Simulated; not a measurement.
All-electron atom: the thorium ion Th0.5+ in [Rn] 5f0.5 6d2 7s1 (fractional occupations, a model configuration). Calculated with a radial shooting solver on a logarithmic mesh with Libxc functionals: Dirac Kohn-Sham, LDA (Slater exchange, Perdew-Wang correlation), spin-unpolarised, spherical densities, finite nucleus; open shells are shared between the two j in proportion to 2j + 1; Fermi nuclear charge, rms radius 5.7848 fm. Some entries of the table are withheld. Estimate them.

orbital,occ.,eigenvalue (hartree),r(max) (bohr)
1s1/2,2,-4027.110,0.008460
2s1/2,2,(1),0.05024
2p1/2,2,-719.8002,0.03602
2p3/2,4,-593.7860,0.04470
3s1/2,2,-186.9444,(2)
3p1/2,2,-174.8147,0.1312
3p3/2,4,-145.9595,0.1485
3d3/2,4,-126.2570,0.1144
3d5/2,6,-120.3292,0.1190
4s1/2,2,-46.95424,0.3157
4p1/2,2,(3),0.3117
4p3/2,4,(4),0.3457
4d3/2,4,-25.22543,0.3338
4d5/2,6,-23.84743,0.3437
4f5/2,6,-12.25581,0.2938
4f7/2,8,-11.90448,0.2982
5s1/2,2,-10.35189,0.6608
5p1/2,2,-8.26511,(5)
5p3/2,4,-6.54940,(6)
5d3/2,4,-3.48436,(7)
5d5/2,6,-3.23294,(8)
6s1/2,2,-1.72016,(9)
6p1/2,2,-1.12344,1.551
6p3/2,4,-0.84052,1.745
7s1/2,1,-0.24321,3.520
6d3/2,0.8,-0.20108,2.431
5f5/2,0.214286,-0.19121,1.154
6d5/2,1.2,-0.18289,2.545
5f7/2,0.285714,-0.16877,1.178

Answer. 
(1) 2s1/2 eigenvalue (hartree): -746.0904
(2) 3s1/2 r(max) (bohr): 0.1417
(3) 4p1/2 eigenvalue (hartree): -41.49897
(4) 4p3/2 eigenvalue (hartree): -34.05293
(5) 5p1/2 r(max) (bohr): 0.6814
(6) 5p3/2 r(max) (bohr): 0.7539
(7) 5d3/2 r(max) (bohr): 0.8223
(8) 5d5/2 r(max) (bohr): 0.8467
(9) 6s1/2 r(max) (bohr): 1.417

Run time: the calculation behind this took 0.23 s on one thread (processor not recorded).
